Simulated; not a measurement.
Values are calculated unless marked as measured or tabulated.
Sm V, 58 electrons, occupied as [Xe] 4f4.

Code: a radial shooting solver on a logarithmic mesh with Libxc functionals. Model: scalar-relativistic Kohn-Sham, SOGGA, spin-polarised, spherical densities, point nucleus; open shells are filled with parallel spins first (spin-orbit coupling, left out, can overturn this in heavy ions).

Energy parts (eV):
part                      energy
total                 -283546.90
kinetic                303118.63
electron-nucleus      -687461.82
Hartree                107039.33
exchange-correlation    -6243.04

Orbitals (lengths in bohr, moments of r in powers of bohr; r(max) is where P^2 peaks):
orbital,occ.,eigenvalue (eV),r(max),<1/r>
1s down,1,-46710.96,0.01449,68.80
1s up,1,-46710.96,0.01449,68.80
2s up,1,-7677.151,0.08218,15.93
2s down,1,-7677.116,0.08218,15.93
2p up,3,-6854.420,0.06636,14.95
2p down,3,-6854.396,0.06636,14.95
3s up,1,-1725.054,0.2338,5.824
3s down,1,-1723.515,0.2337,5.828
3p up,3,-1467.908,0.2292,5.490
3p down,3,-1466.379,0.2291,5.494
3d up,5,-1119.402,0.1878,5.210
3d down,5,-1118.218,0.1877,5.214
4s up,1,-386.1362,0.5388,2.456
4s down,1,-382.4752,0.5386,2.456
4p up,3,-301.2544,0.5620,2.264
4p down,3,-297.6136,0.5618,2.263
4d up,5,-182.0711,0.5851,1.996
4d down,5,-178.4724,0.5849,1.994
5s up,1,-87.8447,1.225,0.9950
5s down,1,-86.0104,1.234,0.9827
5p up,3,-65.4592,1.365,0.8664
5p down,3,-64.0786,1.378,0.8536
4f up,4,-53.1672,0.5943,1.509
4f down,0,-49.8827,0.5958,1.491
5d up,0,-37.0191,1.720,0.6491
5d down,0,-36.3119,1.744,0.6370
6s up,0,-31.0527,2.758,0.4454
6s down,0,-30.7145,2.785,0.4416

The highest occupied level is 4f up at -53.167 eV. For comparison, the ionisation energy in NIST's Atomic Spectra Database is 62.7 eV (semi-empirical). In exact Kohn-Sham theory the highest level is minus the ionisation energy, but local and semilocal functionals leave it too shallow, through self-interaction and a potential that decays too fast; potentials with the right tail come closer.

Time and hardware: the run behind this needed 0.29 s of wall time on one thread (processor not recorded).
